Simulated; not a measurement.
Consider the ligand exchange at the Si–C bond: `N[CH]([SiH3])[GeH3]` + `[NH2][Zn][OH]` → `[NH2][Zn][O][SiH3]` + `N[CH2][GeH3]`.

Program: an electronic-structure code. Geometries: PBE0-D4/def2-TZVP. ΔE: electronic, gas phase. CCSD(T)/CBS adds triple-zeta CCSD(T) − MP2 to the extrapolated MP2 energy (def2 sets, frozen cores). DFT in def2-TZVPP. For Ge outer-core shells are correlated without core-valence functions, which leaves a few kJ/mol of doubt a bond. Scalar relativity is left out up to krypton. Each species was taken in one conformer, which may not be the lowest.

**Question.** Is it downhill or uphill in electronic energy at CCSD(T)/CBS, and by how much? (Estimate.)

**Answer.** The program gave: Downhill: ΔE = -112.7 kJ/mol.

**Question.** What do these levels give: PBE, r2SCAN, MP2/def2-TZVPP, SCS-MP2/def2-TZVPP, CCSD(T)/def2-TZVPP, MP2/def2-QZVPP? (An estimate is asked.)

**Answer.** Computed: PBE -100.9, r2SCAN -113.3, MP2/def2-TZVPP -114.7, SCS-MP2/def2-TZVPP -122.0, CCSD(T)/def2-TZVPP -115.8, MP2/def2-QZVPP -113.5 kJ/mol.

Largest T1 diagnostic among the species: 0.017.

The D4 term adds +8.0 kJ/mol with B3LYP and +4.4 kJ/mol with PBE0; it sums over pairs of atoms, weighted by their polarisabilities, and B3LYP, whose exchange is more repulsive, gets the larger term. From PBE to PBE0 (25 % exact exchange), in def2-TZVPP and without D4, ΔE moves by −9.1 kJ/mol. In def2-TZVPP, CCSD(T) changes the Hartree–Fock value by +35.0 kJ/mol (the triples alone add +5.1 kJ/mol) and MP2 by +36.1 kJ/mol.

B3LYP here is the variant with VWN-RPA as its local correlation; programs differ in this.

Wall times of runs on species here (6 to 13 atoms): PBE0-D4/def2-TZVPP single point (4 runs), 2.3 to 3.9 s each; PBE0-D4/def2-TZVP relaxation (4 runs), 21 s to 2.1 min each; MP2/def2-QZVPP single point (2 runs), 22 to 32 s each; PBE0-D4/def2-TZVP vibrational analysis (3 runs), 65 s to 2 min each; CCSD(T)/def2-TZVPP single point (2 runs), 76 s to 2.9 min each. They ran on 2 to 4 threads of various Arm Neoverse and Intel Xeon processors (where recorded). Some hosts were shared with other jobs. The program was a development build.
